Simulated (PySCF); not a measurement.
Field gradients from PBE0/pcSseg-1 densities (PySCF, non-relativistic) at GFN2-xTB geometries, isolated species, one conformer each; χzz is the principal value of largest magnitude, with Q(14N) = 0.02044 b, Q(17O) = −0.0256 b, Q(35Cl) = −0.0817 b. GFN2-xTB bond lengths can be off by several hundredths of an ångström, more for odd bonds, and the gradients follow them. With a basis this small, the couplings can be 20 % off.

**Question.** Rank these 14N sites by the size of the quadrupole coupling, smallest first.
A. The imine nitrogen of `C/N=C(C)/C=C/F`
B. The enamine nitrogen of `CN1C=C(F)CC1`
C. The pyrrole-type nitrogen of `Cc1[nH]c(F)cp1`
D. The imine nitrogen of `C=NC(=C)CCF`
E. The N-oxide nitrogen of `[O-][n+]1ccc(Cl)cc1`
F. The nitrile nitrogen of `CPCC#N`

**Answer.** E (0.800 MHz), C (3.228 MHz), F (4.543 MHz), A (4.907 MHz), D (5.278 MHz), B (6.145 MHz).

**Question.** These 17O couplings (χzz in MHz, η) are listed in rising order: (-15.16, 0.69); (-11.71, 0.82); (-10.26, 0.31); (-9.250, 0.48); (-8.855, 0.04). Assign them to: the silanol oxygen of `C=C[Si@H](Cl)[SiH2]O`; the furan-type oxygen of `CC(=S)c1ccc(C#N)o1`; the ether oxygen of `C=C[C@@H](OCF)[C@H](F)Cl`; the N-oxide oxygen of `[O-][n+]1ccc(Cl)cc1`; the silyl ether oxygen of `C#C[C@@H](Cl)[SiH2][Si@H](Cl)OC`.

**Answer.** -15.16 MHz, η 0.69: the N-oxide oxygen of `[O-][n+]1ccc(Cl)cc1`; -11.71 MHz, η 0.82: the ether oxygen of `C=C[C@@H](OCF)[C@H](F)Cl`; -10.26 MHz, η 0.31: the silyl ether oxygen of `C#C[C@@H](Cl)[SiH2][Si@H](Cl)OC`; -9.250 MHz, η 0.48: the silanol oxygen of `C=C[Si@H](Cl)[SiH2]O`; -8.855 MHz, η 0.04: the furan-type oxygen of `CC(=S)c1ccc(C#N)o1`.

**Question.** These 35Cl couplings (χzz in MHz, η) are listed in rising order: (-78.47, 0.03); (-74.91, 0.04); (-63.67, 0.35); (-40.79, 0.05). Assign them to: the chlorine on a fluorinated carbon of `C=C[C@@H](OCF)[C@H](F)Cl`; Cl4 (alkyl chlorine) in `[CH:1]#[C:2][C@@H:3]([Cl:4])[SiH2:5][Si@H:6]([Cl:7])[O:8][CH3:9]`; the silicon-bound chlorine of `C=C[Si@H](Cl)[SiH2]O`; the chlorine bonded to C of `CC[C@@H](F)[C@H](F)C(=O)Cl`.

**Answer.** -78.47 MHz, η 0.03: Cl4 (alkyl chlorine) in `[CH:1]#[C:2][C@@H:3]([Cl:4])[SiH2:5][Si@H:6]([Cl:7])[O:8][CH3:9]`; -74.91 MHz, η 0.04: the chlorine on a fluorinated carbon of `C=C[C@@H](OCF)[C@H](F)Cl`; -63.67 MHz, η 0.35: the chlorine bonded to C of `CC[C@@H](F)[C@H](F)C(=O)Cl`; -40.79 MHz, η 0.05: the silicon-bound chlorine of `C=C[Si@H](Cl)[SiH2]O`.

All sites together:

```tsv
nucleus	site	Vzz (au)	η	χzz (MHz)
14N	the imine nitrogen of C/N=C(C)/C=C/F	-1.022	0.09	-4.907
14N	the enamine nitrogen of CN1C=C(F)CC1	-1.279	0.02	-6.145
14N	the imine nitrogen of C=NC(=C)CCF	-1.099	0.44	-5.278
14N	the nitrile nitrogen of CPCC#N	-0.946	0.08	-4.543
14N	the N-oxide nitrogen of [O-][n+]1ccc(Cl)cc1	0.167	0.89	0.800
14N	the pyrrole-type nitrogen of Cc1[nH]c(F)cp1	-0.672	0.15	-3.228
17O	the silanol oxygen of C=C[Si@H](Cl)[SiH2]O	1.538	0.48	-9.250
17O	the furan-type oxygen of CC(=S)c1ccc(C#N)o1	1.472	0.04	-8.855
17O	the ether oxygen of C=C[C@@H](OCF)[C@H](F)Cl	1.947	0.82	-11.71
17O	the N-oxide oxygen of [O-][n+]1ccc(Cl)cc1	2.520	0.69	-15.16
17O	the silyl ether oxygen of C#C[C@@H](Cl)[SiH2][Si@H](Cl)OC	1.705	0.31	-10.26
35Cl	the chlorine on a fluorinated carbon of C=C[C@@H](OCF)[C@H](F)Cl	3.902	0.04	-74.91
35Cl	Cl4 (alkyl chlorine) in [CH:1]#[C:2][C@@H:3]([Cl:4])[SiH2:5][Si@H:6]([Cl:7])[O:8][CH3:9]	4.087	0.03	-78.47
35Cl	the silicon-bound chlorine of C=C[Si@H](Cl)[SiH2]O	2.125	0.05	-40.79
35Cl	the chlorine bonded to C of CC[C@@H](F)[C@H](F)C(=O)Cl	3.317	0.35	-63.67
```

Cost: 11 timed runs behind this (PBE0/pcSseg-1 NMR shielding; inputs of 11 to 17 atoms) needed 14 s to 2 min of wall time each (median 38 s), on one thread of various AMD EPYC, Arm Neoverse and Intel Xeon processors (where recorded). Some hosts were shared, so the times are rough.
